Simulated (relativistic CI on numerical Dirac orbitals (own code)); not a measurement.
# Electric-dipole transitions in Rf XXVII

Computed by Dirac-Coulomb-Breit CI, KLI orbitals optimised for each configuration, a model potential for QED, unscaled Slater integrals (own radial code, finite nucleus).

Configurations in the expansion (outside the closed core [Kr] 4d10 4f14): 5s²5p⁶5d¹⁰, 5s²5p⁶5d⁹5f, 5s²5p⁶5d⁹6s, 5s²5p⁶5d⁹5g, 5s²5p⁵5d¹⁰5f, 5s²5p⁶5d⁹6p, 5s²5p⁵5d¹⁰5g, 5s5p⁶5d¹⁰5f, 5s²5p⁶5d⁹6d, 5s²5p⁵5d¹⁰6s, 5s²5p⁶5d⁹7s, 5s²5p⁶5d⁹6f, 5s5p⁶5d¹⁰5g, 5s²5p⁵5d¹⁰6p, 5s²5p⁶5d⁹7p, 5s²5p⁶5d⁹6g, 5s²5p⁶5d⁹7d, 5p⁶5d¹⁰5f², 5p⁶5d⁹5f³, 5p⁶5d⁹5f²6s, 5p⁶5d⁹5f²5g, 5p⁵5d¹⁰5f³, 5p⁶5d⁹5f²6p, 5p⁵5d¹⁰5f²5g. Double excitations out of closed p, d and f shells are left out; levels of such configurations are missing from the list, as are those of other unlisted configurations, and high levels can miss mixing partners. These lack a partner that the ground configuration has and come out too high: 5s²5p⁶5d⁹6d, 5s²5p⁵5d¹⁰6s, 5s²5p⁶5d⁹7s, 5s²5p⁶5d⁹6f, 5s²5p⁵5d¹⁰6p.

| λ vac (nm) | Lower | Upper | A (s⁻¹) | log gf | S velocity/length |
| --- | --- | --- | --- | --- | --- |
| 4.3063 | 5s²5p⁶5d⁹5f ³H°4 [16] | 5s²5p⁵5d¹⁰5f ³G3 [128] | 2.84e+12 | 0.74 | 0.98 |
| 4.3080 | 5s²5p⁶5d⁹5f ¹H°5 [21] | 5s²5p⁵5d¹⁰5f ³G4 [136] | 2.49e+12 | 0.79 | 0.97 |
| 4.7223 | 5s²5p⁶5d¹⁰ ¹S0 [1] | 5s²5p⁶5d⁹6p ¹P°1 [32] | 1.44e+12 | 0.16 | 0.89 |
| 5.2457 | 5s²5p⁶5d¹⁰ ¹S0 [1] | 5s²5p⁶5d⁹6p ³D°1 [29] | 2.75e+12 | 0.53 | 0.75 |
| 5.6467 | 5s²5p⁶5d¹⁰ ¹S0 [1] | 5s²5p⁶5d⁹5f ¹P°1 [27] | 7.06e+12 | 1.01 | 0.62 |
| 6.7379 | 5s²5p⁶5d⁹5f ³P°1 [3] | 5s²5p⁵5d¹⁰5f ³F2 [68] | 7.13e+11 | 0.38 | 0.78 |
| 6.8585 | 5s²5p⁶5d⁹5f ³D°2 [5] | 5s²5p⁵5d¹⁰5f ³F2 [68] | 1.07e+12 | 0.58 | 0.79 |
| 6.8788 | 5s²5p⁶5d⁹5f ³D°2 [5] | 5s²5p⁶5d⁹5g ³G3 [63] | 4.82e+11 | 0.38 | 0.83 |
| 6.9220 | 5s²5p⁶5d⁹5f ¹D°2 [9] | 5s²5p⁵5d¹⁰5f ³D3 [71] | 8.44e+11 | 0.63 | 0.79 |
| 6.9327 | 5s²5p⁶5d⁹5f ³H°5 [4] | 5s²5p⁶5d⁹5g ³G4 [61] | 3.57e+11 | 0.36 | 0.89 |
| 6.9561 | 5s²5p⁶5d⁹5f ³F°3 [6] | 5s²5p⁶5d⁹5g ³G3 [63] | 7.17e+11 | 0.56 | 0.80 |
| 6.9759 | 5s²5p⁶5d⁹5f ³G°4 [7] | 5s²5p⁶5d⁹5g ³G3 [63] | 5.21e+11 | 0.43 | 0.87 |
| 6.9954 | 5s²5p⁶5d⁹5f ³H°6 [8] | 5s²5p⁵5d¹⁰5f ³G5 [65] | 4.95e+11 | 0.60 | 0.92 |
| 7.0221 | 5s²5p⁶5d⁹5f ³F°3 [6] | 5s²5p⁶5d⁹5g ³G4 [61] | 5.53e+11 | 0.57 | 0.89 |
| 7.0280 | 5s²5p⁶5d⁹5f ³F°4 [12] | 5s²5p⁵5d¹⁰5f ³F4 [70] | 7.13e+11 | 0.68 | 0.79 |
| 7.0423 | 5s²5p⁶5d⁹5f ³G°4 [7] | 5s²5p⁶5d⁹5g ³G4 [61] | 4.81e+11 | 0.51 | 0.81 |
| 7.0806 | 5s²5p⁶5d⁹5f ³G°5 [13] | 5s²5p⁵5d¹⁰5f ³F4 [70] | 5.75e+11 | 0.59 | 0.88 |
| 7.1103 | 5s²5p⁶5d⁹5f ¹F°3 [14] | 5s²5p⁵5d¹⁰5f ³D3 [71] | 7.35e+11 | 0.59 | 0.83 |
| 7.1167 | 5s²5p⁶5d⁹5f ¹F°3 [14] | 5s²5p⁵5d¹⁰5f ³F4 [70] | 5.43e+11 | 0.57 | 0.83 |
| 7.1381 | 5s²5p⁶5d⁹5f ³F°4 [12] | 5s²5p⁵5d¹⁰5f ³G5 [65] | 6.09e+11 | 0.71 | 0.85 |
| 7.1563 | 5s²5p⁶5d⁹5f ³H°4 [16] | 5s²5p⁶5d⁹5g ³I5 [79] | 1.10e+12 | 0.97 | 0.97 |
| 7.1657 | 5s²5p⁶5d⁹5f ³G°4 [7] | 5s²5p⁶5d⁹5g ¹H5 [57] | 8.07e+11 | 0.83 | 0.96 |
| 7.1745 | 5s²5p⁶5d⁹5f ³H°5 [4] | 5s²5p⁶5d⁹5g ³I6 [55] | 1.07e+12 | 1.03 | 0.99 |
| 7.1767 | 5s²5p⁶5d⁹6s ¹D2 [11] | 5s²5p⁵5d¹⁰6s ¹P°1 [62] | 1.26e+12 | 0.47 | 0.86 |
| 7.1815 | 5s²5p⁶5d⁹5f ³G°3 [19] | 5s²5p⁶5d⁹5g ³H4 [84] | 8.43e+11 | 0.77 | 0.93 |
| 7.1924 | 5s²5p⁶5d⁹5f ³G°5 [13] | 5s²5p⁵5d¹⁰5f ³G5 [65] | 4.53e+11 | 0.59 | 0.81 |
| 7.1945 | 5s²5p⁶5d⁹6s ³D3 [10] | 5s²5p⁵5d¹⁰6s ³P°2 [59] | 1.22e+12 | 0.67 | 0.84 |
| 7.1994 | 5s²5p⁶5d⁹6p ³F°4 [30] | 5s²5p⁵5d¹⁰6p ³D3 [114] | 1.10e+12 | 0.78 | 0.75 |
| 7.2030 | 5s²5p⁶5d⁹5g ³I7 [53] | 5s²5p⁵5d¹⁰5g ³H°6 [174] | 9.63e+11 | 0.99 | 0.73 |
| 7.3453 | 5s²5p⁶5d⁹5f ³G°4 [24] | 5s²5p⁶5d⁹5g ³H5 [83] | 1.03e+12 | 0.96 | 0.92 |
| 7.3524 | 5s²5p⁶5d⁹5f ³H°6 [8] | 5s²5p⁶5d⁹5g ³I7 [53] | 1.04e+12 | 1.10 | 1.00 |
| 7.3729 | 5s²5p⁶5d⁹5f ¹H°5 [21] | 5s²5p⁶5d⁹5g ¹I6 [80] | 1.06e+12 | 1.05 | 0.97 |
| 7.3740 | 5s²5p⁶5d⁹5f ³H°5 [4] | 5s²5p⁵5d¹⁰5f ³G4 [47] | 4.37e+11 | 0.51 | 0.97 |
| 7.3786 | 5s²5p⁶5d⁹5f ³D°3 [23] | 5s²5p⁶5d⁹5g ³G4 [82] | 7.94e+11 | 0.77 | 0.89 |
| 7.3808 | 5s²5p⁶5d⁹5f ³G°5 [13] | 5s²5p⁶5d⁹5g ³H6 [58] | 9.56e+11 | 1.01 | 0.95 |
| 7.4657 | 5s²5p⁶5d⁹5f ³H°6 [8] | 5s²5p⁵5d¹⁰5f ³G5 [52] | 2.84e+11 | 0.42 | 1.03 |
| 7.5862 | 5s²5p⁶5d⁹5f ³H°6 [8] | 5s²5p⁶5d⁹6d ³G5 [46] | 3.23e+11 | 0.49 | 0.90 |
| 7.8183 | 5s²5p⁶5d⁹5f ³H°5 [4] | 5s²5p⁶5d⁹6d ³G4 [40] | 2.34e+11 | 0.28 | 0.88 |
| 11.087 | 5s²5p⁶5d⁹6p ³F°3 [26] | 5s²5p⁶5d⁹6d ³G4 [40] | 4.25e+11 | 0.85 | 0.98 |
| 13.512 | 5s²5p⁶5d⁹6s ³D3 [10] | 5s²5p⁶5d⁹6p ³F°4 [30] | 2.19e+11 | 0.73 | 1.06 |
| 14.891 | 5s²5p⁶5d⁹6d ³G4 [40] | 5s²5p⁶5d⁹6f ³H°5 [92] | 3.04e+11 | 1.05 | 0.96 |
| 16.108 | 5s²5p⁶5d⁹6d ³G5 [46] | 5s²5p⁶5d⁹6f ³H°6 [96] | 2.64e+11 | 1.13 | 0.96 |
| 16.180 | 5s²5p⁶5d⁹6d ³F4 [51] | 5s²5p⁶5d⁹6f ³G°5 [100] | 2.24e+11 | 0.99 | 0.96 |
| 17.202 | 5s²5p⁶5d⁹6f ³H°6 [96] | 5s²5p⁶5d⁹6g ³I7 [139] | 2.72e+11 | 1.26 | 0.98 |
| 17.686 | 5s²5p⁶5d⁹6p ³F°4 [30] | 5s²5p⁶5d⁹6d ³G5 [46] | 1.60e+11 | 0.92 | 0.97 |

Terms are leading LS components. Brackets give the number of a level in order of energy, since labels repeat. The list gives strong lines, with weight on those to low levels, among the lowest 195 of 4126 levels, so that lines to higher ones, which can be the strongest, are missing. Levels whose partners in the same complex of configurations lie outside the list can be far off, and so can their lines. Rates are taken at the computed energies, electric ones in the length gauge. A velocity-to-length ratio far from 1 marks an uncertain rate.

At this charge energies of transitions that change n are usually good to better than 1 %, and those within a shell (Δn = 0) to a few per cent.

LS names give the leading component of a level, which can be under half, so a name can repeat, a term be missing and a line seem to break the LS rules.

Run time: the calculation behind this took 5.4 s of wall time on one thread of Intel Xeon Platinum 8375C (Ice Lake). The host was shared with other jobs.
